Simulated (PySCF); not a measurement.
Magnetic shielding above rings: a mixed set.

Definitions: NICS(0) = −σiso at the ring centroid; NICS(1) = −σiso and NICS(1)zz = −σzz at ±1 Å along the ring normal z. Level: GIAO PBE0/pcSseg-1 (PySCF, non-relativistic, gas phase) on the GFN2-xTB geometries, one conformer each. Atom numbers follow the mapped SMILES.

**Question.** Order these rings by mean NICS(1)zz, lowest (most negative) first (ppm).
A. ring C3–C4–C5–C6–C7–C9 in `[H]/[N:1]=[CH:2]/[C@H:3]1[CH2:4][CH:5]=[CH:6][C:7](=[O:8])[CH2:9]1`
B. ring C5–N6–C7–C8–O9 in `[SiH3:1][CH2:2][O:3][CH2:4][c:5]1[n:6][cH:7][cH:8][o:9]1`
C. ring C3–C4–S5–N6–N7 in `[CH3:1][CH2:2][c:3]1[cH:4][s:5][n:6][n+:7]1[CH3:8]` (charge +1)
D. ring C3–N4–N5–C9–P10 in `[CH3:1][S:2][c:3]1[n:4][n:5]([SiH:6]([CH3:7])[CH3:8])[cH:9][p:10]1`
E. ring C2–C3–O5–C6–C7 in `[CH3:1][C:2]1=[C:3]([CH3:4])[O:5][CH2:6][CH2:7]1`
F. ring C4–O5–C6–C7–Si9 in `[CH2:1]=[N:2][CH2:3][C@H:4]1[O:5][CH2:6][C:7](=[O:8])[SiH2:9]1`
G. ring C3–C4–C5–P6 in `[CH2:1]=[CH:2][C@@H:3]1[CH2:4][CH2:5][P@H:6]1=[O:7]`

**Answer.** C (-31.0), B (-28.4), D (-26.5), F (-5.2), E (-2.2), G (0.8), A (1.9).

```tsv
SMILES	ring	NICS(0)	NICS(1)	NICS(1)zz	HOMA	rms pucker (Å)	ring atoms with four or more neighbours
CCc1csn[n+]1C	5-membered ring with 2 N and S; formal bonds all aromatic	-14.0	-12.9	-31.0	–	0.00	0
[SiH3]COCc1ncco1	5-membered ring with N and O; formal bonds all aromatic	-11.8	-10.7	-28.4	0.49	0.00	0
CSc1nn([SiH](C)C)cp1	5-membered ring with 2 N and P; formal bonds all aromatic	-11.2	-11.5	-26.5	0.78	0.00	0
C=NC[C@H]1OCC(=O)[SiH2]1	5-membered ring with O and Si; formal bonds all single	2.1	-1.4	-5.2	–	0.18	3
CC1=C(C)OCC1	5-membered ring with O; formal bonds 1 double, 4 single	-4.0	-2.3	-2.2	–	0.00	2
C=C[C@@H]1CC[P@H]1=O	4-membered ring with P; formal bonds all single	-5.6	-3.2	0.8	–	0.14	4
[H]/N=C/[C@H]1CC=CC(=O)C1	6-membered carbocycle; formal bonds 1 double, 5 single	3.4	0.1	1.9	–	0.19	3
```

NICS(0) gives another order. The isotropic NICS(1) gives another order. HOMA uses Krygowski's 1993 parameters; it is left out where a ring has a four-coordinate atom, a triple bond, no multiple bond or a kind of bond without parameters. NICS(1) and NICS(1)zz are means over the two faces.

Timing: 7 timed runs behind this (PBE0/pcSseg-1 NMR shielding; inputs of 16 to 21 atoms) needed 20 to 96 s of wall time each (median 31 s), on one thread of various AMD EPYC, Arm Neoverse and Intel Xeon processors (where recorded). Some hosts were shared, so the times are rough.
